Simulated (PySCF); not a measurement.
## Structure from 2D NMR

Compound of formula C5H6O2. Correlations simulated from computed shifts and couplings:

HSQC (one-bond C–H):
```csv
δH,δC,"1J(C,H) (Hz)"
7.48,147.1,212
6.50,116.9,184
6.35,112.9,184
4.49,61.6,147
```

COSY cross peaks (|J| ≥ 2 Hz):
```csv
δH,δH,abs. J (Hz),bonds
7.48,6.50,2.3,3
6.50,6.35,3.6,3
```

HMBC (two and three bonds, |J| ≥ 2.5 Hz):
```csv
δH,δC [abs. J in Hz]
7.48,"162.5 [6.6], 116.9 [13.7], 112.9 [5.9]"
6.50,"162.5 [7.3], 147.1 [11.5], 112.9 [4.5]"
6.35,"162.5 [11.5], 147.1 [7.9], 116.9 [4.9]"
4.49,"162.5 [2.9], 112.9 [3.1]"
```

Carbons without hydrogens: δ 162.5.

PySCF 2.14.0 with density-fitted response routines calculation with structure optimised with PBE0-D3(BJ)/def2-SVP, spin–spin couplings from B3LYP/pcJ-1 (without the spin–dipole term) and shieldings: GIAO B97-2/pcSseg-2; non-relativistic Hamiltonian, isolated molecule, single conformer, equivalent nuclei averaged.

Shifts are taken against calculated references (same method and geometry level): TMS for 1H (σref 31.36) and 13C (σref 183.46).

Exchangeable hydrogens are left out of these lists, and C,H couplings along chains are those of one rotamer, so weak HMBC peaks may be missing or extra.

Assemble the structure.

Answers

`OCc1ccco1`.

Mapped SMILES: `[OH:1][CH2:2][c:3]1[cH:4][cH:5][cH:6][o:7]1` (H(Xn): hydrogen on atom n).

- δC 162.5 is C3, a substituted aromatic carbon next to the ring oxygen.
- δC 147.1 is C6, an aromatic CH next to the ring oxygen (δH 7.48).
- δC 116.9 is C5, an aromatic CH (δH 6.50).
- δC 112.9 is C4, an aromatic CH (δH 6.35).
- δC 61.6 is C2, an sp3 CH2 bonded to O, on an aromatic ring (δH 4.49).
- HMBC from δH 7.48 reaches the proton-free carbon C3.
- HMBC from δH 6.50 reaches the proton-free carbon C3.
- HMBC from δH 6.35 reaches the proton-free carbon C3.
- HMBC from δH 4.49 reaches the proton-free carbon C3.
- COSY links 7.48–6.50, 6.50–6.35.

The shifts were computed for this structure.

The OH or NH signal is concentration- and solvent-dependent in practice; the value given is the gas-phase one. Unscaled 3J(H,H) at this level run about 10 % above measured values. Shifts are as computed. Against solution values, carbons near 30 ppm lie about +4 ppm off and those near 130 ppm about +7 ppm. Of 1211 compounds with measured shifts, 218 miss one by over three times the rms of a fit or turn the order of signals round; such compounds aren't used in these exercises.

Wall-clock times with 13 atoms in the input: B3LYP/pcJ-1 indirect spin-spin coupling, 27 s; B97-2/pcSseg-2 NMR shielding, 40 s. They ran on one thread (processor not recorded). Each time covers all that its run computed.
